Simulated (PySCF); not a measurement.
# A series of derivatives of C=C[SiH2]S[SiH3]

Parent skeleton `[CH2:1]=[CH:2][SiH2:3][S:4][SiH3:5]`; one hydrogen on atom 1 is replaced by X. Hydrogens on one atom are averaged.

- shielding tensors at PBE0/pcSseg-1 (GIAO)
- GFN2-xTB structure
- program: PySCF 2.14.0 with density-fitted response routines
- equivalent nuclei averaged, no solvent model, one computed conformer, non-relativistic

References, each an isolated molecule treated in the same way: ¹³C and ²⁹Si and ¹H vs TMS; ³³S against CS2.

Known members:
| X | C1 | C2 | Si3 | S4 | Si5 | H(C1) | H(C2) | H(Si3) | H(Si5) |
| --- | --- | --- | --- | --- | --- | --- | --- | --- | --- |
| CH2F | 151.7 | 128.2 | -36.6 | -318.9 | -60.6 | 6.54 | 6.17 | 5.23 | 4.61 |
| nPr | 168.8 | 125.8 | -44.2 | -310.3 | -59.1 | 7.47 | 5.86 | 5.08 | 4.60 |
| SCF3 | 144.2 | 122.5 | -34.2 | -341.8 | -57.2 | 6.63 | 6.17 | 5.13 | 4.63 |
| SCH3 | 163.0 | 113.4 | -34.3 | -350.2 | -59.6 | 6.90 | 5.66 | 5.09 | 4.70 |
| CH2OH | 165.4 | 128.8 | -42.8 | -316.6 | -59.3 | 7.40 | 6.21 | 5.08 | 4.66 |

Four more derivatives gave (δ, ppm):
| compound | C1 | C2 | Si3 | S4 | Si5 | H(C1) | H(C2) | H(Si3) | H(Si5) |
| --- | --- | --- | --- | --- | --- | --- | --- | --- | --- |
| 1 | 147.4 | 149.1 | -37.3 | -329.2 | -59.1 | 6.91 | 6.96 | 5.31 | 4.67 |
| 2 | 127.3 | 154.5 | -33.0 | -347.7 | -59.2 | 6.35 | 7.27 | 5.10 | 4.75 |
| 3 | 146.9 | 126.3 | -39.7 | -318.3 | -57.7 | 7.37 | 5.97 | 5.43 | 4.74 |
| 4 | 140.8 | 124.6 | -33.0 | -348.4 | -58.9 | 7.09 | 6.40 | 5.18 | 4.75 |

Problem. Their substituents are 2-thienyl, CF3, CF=CF2, CN. Which is which?

Solution. 1: X = CF3 (FC(F)(F)/C=C\[SiH2]S[SiH3]); 2: X = CN (N#C/C=C/[SiH2]S[SiH3]); 3: X = 2-thienyl ([SiH3]S[SiH2]/C=C\c1cccs1); 4: X = CF=CF2 (FC(F)=C(F)/C=C/[SiH2]S[SiH3]).

Timing: 9 timed runs behind this (PBE0/pcSseg-1 NMR shielding; inputs of 14 to 22 atoms) took 15 s to 1.9 min of wall time each (median 48 s), on one thread of various AMD EPYC, Arm Neoverse and Intel Xeon processors. The hosts were shared with other jobs, which can slow a run.
